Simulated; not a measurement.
Consider the ligand exchange at the In–F bond: `C[N](C)[In]([F])[N](C)C` + `CNC` → `C[N](C)[In]([N](C)C)[N](C)C` + H–F.

Program: an electronic-structure code. Geometries: PBE0-D4/def2-TZVP. ΔE: electronic, gas phase. CBS: MP2 limit from def2 TZ/QZ plus the TZ coupled-cluster correction, frozen cores. This one scheme is used for every species. DFT in def2-TZVPP. Elements past krypton have def2 core potentials. For In outer-core shells are correlated without core-valence functions, which leaves a few kJ/mol of doubt a bond. Each species was taken in one conformer, which may not be the lowest.

CCSD(T)/CBS gives +15.5 kcal/mol.

Question: Another level gave +22.8 kcal/mol. Which?
A. CAM-B3LYP/def2-TZVPP
B. RPA@PBE/def2-TZVPP
C. ωB97X-V/def2-TZVPP
D. HF/def2-TZVPP

Answer: A. CAM-B3LYP 22.8, RPA@PBE/def2-TZVPP 15.0, ωB97X-V 19.4, HF/def2-TZVPP 25.3 kcal/mol.

Largest T1 diagnostic among the species: 0.015.

In def2-TZVPP, CCSD(T) changes the Hartree–Fock value by −10.3 kcal/mol (the triples alone add −1.4 kcal/mol) and MP2 changes it by −11.9 kcal/mol. The D4 term adds −4.9 kcal/mol with B3LYP and −3.0 kcal/mol with PBE0; it sums over pairs of atoms, weighted by their polarisabilities, and B3LYP, whose exchange is more repulsive, gets the larger term. From BLYP to BHLYP (50 % exact exchange), in def2-TZVPP and without D4, ΔE moves by −1.8 kcal/mol.

CCSD(T)/CBS has its own doubt, a few kJ/mol and more with outer-core shells, so smaller differences from it don't rank the levels.

B3LYP here is the variant with VWN-RPA as its local correlation; programs differ in this.

Wall times of runs on species here (2 to 28 atoms): PBE0-D4/def2-TZVPP single point (4 runs), 0.15 to 4.9 s each on 2 to 4 threads, plus one NVIDIA H100 GPU for 2 of the runs; CCSD(T)/def2-TZVPP single point (4 runs), 0.25 s to 9.2 min each on 2 to 4 threads, plus one NVIDIA H100 GPU for 2 of the runs. The processor was AMD EPYC 7R13 (where recorded). Some hosts and some GPUs were shared, so the times are rough. The program was a development build.
